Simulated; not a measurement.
Isolated molecules relaxed with PBE0-D4/def2-TZVP; ΔE leaves out vibrations. CCSD(T)/CBS is the MP2 limit (def2-TZVPP, def2-QZVPP) plus CCSD(T) − MP2 in def2-TZVPP, frozen cores. For Ge outer-core shells are correlated without core-valence functions, which leaves a few kJ/mol of doubt a bond. Scalar relativity is left out up to krypton. One conformer a species, not always the lowest.

Consider the cleavage of the Si–Ge bond: `C[SiH2][GeH2][CH3]` + `BN[SiH3]` → `BN([SiH3])[SiH2]C` + `[CH3][GeH3]`.

```csv
level,ΔE (kcal/mol)
HF/CBS(def2),-10.8
CCSD/CBS(def2),-8.4
```

What does CCSD(T)/CBS give? (Best estimate.)

The calculation gave: -8.3 kcal/mol. The listed levels differ from it by -2.5, -0.1 kcal/mol.

Largest T1 diagnostic among the species: 0.012.

In def2-TZVPP, CCSD(T) changes the Hartree–Fock value by +1.8 kcal/mol (the triples alone add +0.1 kcal/mol) and MP2 changes it by +0.7 kcal/mol. The D4 term adds −1.6 kcal/mol with B3LYP and −0.8 kcal/mol with PBE0; it sums over pairs of atoms, weighted by their polarisabilities, and B3LYP, whose exchange is more repulsive, gets the larger term. From PBE to PBE0 (25 % exact exchange), in def2-TZVPP and without D4, ΔE moves by −1.4 kcal/mol.

B3LYP here is the variant with VWN-RPA as its local correlation; programs differ in this.

CCSD(T)/CBS has its own doubt, a few kJ/mol and more with outer-core shells, so smaller differences from it don't rank the levels.

Wall-clock times of runs on species here (8 to 15 atoms): PBE0-D4/def2-TZVPP single point (4 runs), 1 to 3 s each on 2 to 4 threads, plus one NVIDIA H100 GPU for 2 of the runs; PBE0-D4/def2-TZVP vibrational analysis (3 runs), 32 to 90 s each on 2 to 4 threads, plus one NVIDIA H100 GPU for one of the runs. They ran on AMD EPYC 7R13 or Arm Neoverse V2 (where recorded). Some hosts and some GPUs were shared, so the times are rough. The program was a development build.
